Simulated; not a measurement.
Es LXII, configuration [Kr] 4d2. Method: Dirac Kohn-Sham, relativistic LDA (MacDonald-Vosko exchange, VWN5 correlation), spin-unpolarised, spherical densities, finite nucleus; open shells fill j = l - 1/2 first; Fermi nuclear charge, rms radius 5.85 fm (estimated from 0.836 A^(1/3) + 0.57 fm); computed with a radial shooting solver on a logarithmic mesh with Libxc functionals.

Normalised radial functions P(r) = r R(r) (large component), r in bohr:

r	3d3/2	3d5/2	4p3/2
0.00092	0.0004	0.0001	0.0081
0.00117	0.0006	0.0001	0.0124
0.001475	0.0010	0.0002	0.0189
0.001875	0.0017	0.0005	0.0289
0.002384	0.0028	0.0010	0.0441
0.003006	0.0047	0.0019	0.0659
0.003821	0.0081	0.0037	0.0989
0.004858	0.0140	0.0071	0.1467
0.006127	0.0240	0.0135	0.2118
0.007788	0.0418	0.0257	0.3038
0.009901	0.0728	0.0484	0.4250
0.01249	0.1237	0.0878	0.5698
0.01587	0.2113	0.1589	0.7392
0.02018	0.3540	0.2798	0.9028
0.02545	0.5677	0.4681	1.0092
0.03235	0.8919	0.7641	0.9931
0.04113	1.3341	1.1823	0.7639
0.05186	1.8543	1.6927	0.2882
0.06593	2.4095	2.2631	-0.4180
0.08315	2.8216	2.7212	-1.0974
0.1057	2.9388	2.9117	-1.4156
0.1344	2.6216	2.6703	-0.9774
0.1695	1.9546	2.0482	0.1697
0.2154	1.1386	1.2320	1.5361
0.2739	0.4903	0.5501	2.2280
0.3454	0.1512	0.1766	1.8988
0.4391	0.0279	0.0342	1.0133
0.5582	0.0028	0.0036	0.3236
0.7039	0.0001	0.0002	0.0602
0.8948	0.0000	0.0000	0.0051

3d3/2: eigenvalue -8016.5 eV, 0 radial nodes, <r> = 0.120 bohr, 90 % of the charge inside 0.187 bohr. 3d5/2: eigenvalue -7755.0 eV, 0 radial nodes, <r> = 0.126 bohr, 90 % of the charge inside 0.193 bohr. 4p3/2: eigenvalue -4247.7 eV, 2 radial nodes at r = 0.0576, 0.165 bohr, <r> = 0.284 bohr, 90 % of the charge inside 0.406 bohr.

The calculation behind this took 0.1 s (wall time) on one thread (processor not recorded).
